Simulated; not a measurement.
Values are calculated unless marked as measured or tabulated.
Species: Np62+. Configuration: [Ar] 3d10 4s2 4p1.

Code: a radial shooting solver on a logarithmic mesh with Libxc functionals. Model: Dirac Kohn-Sham, PBE, spin-unpolarised, spherical densities, point nucleus; open shells are shared between the two j in proportion to 2j + 1.

Energy parts (hartree):
part                       energy
total                 -25577.8624
kinetic                32251.2541
electron-nucleus      -61573.3031
Hartree                 4081.7156
exchange-correlation    -337.5291

Orbitals (lengths in bohr, moments of r in powers of bohr; r(90%) holds 90 % of the orbital's charge):
orbital      occ.  eigenvalue (hartree)  r(90%)       <r^4>      <r^2>      <r>
1s1/2           2             -4512.878  0.0249   1.842e-07  0.0002533  0.01341
2s1/2           2             -959.0120  0.0878  0.00002464   0.003712  0.05543
2p1/2           2             -930.4649  0.0760  0.00001405   0.002552  0.04483
2p3/2           4             -781.2142  0.0896  0.00002692   0.003705  0.05514
3s1/2           2             -339.7443   0.209   0.0008127    0.02325   0.1421
3p1/2           2             -327.2626   0.201   0.0006820    0.02079   0.1332
3p3/2           4             -291.2554   0.225    0.001064    0.02628   0.1505
3d3/2           4             -272.4562   0.200   0.0006524    0.01950   0.1293
3d5/2           6             -265.0627   0.206   0.0007398    0.02093   0.1344
4s1/2           2             -167.7411   0.398     0.01103    0.08912   0.2810
4p1/2    0.333333             -162.2539   0.395     0.01053    0.08632   0.2754
4p3/2    0.666667             -149.6147   0.427     0.01454     0.1019   0.2996

The highest occupied level is 4p3/2 at -4071.2 eV. Summed over all electrons, <r^2> = 0.6996 bohr^2, which gives a Langevin (diamagnetic) susceptibility term of -0.554 x 10^-6 cm^3/mol.

Timing: the calculation behind this took 0.1 s on one thread (processor not recorded).
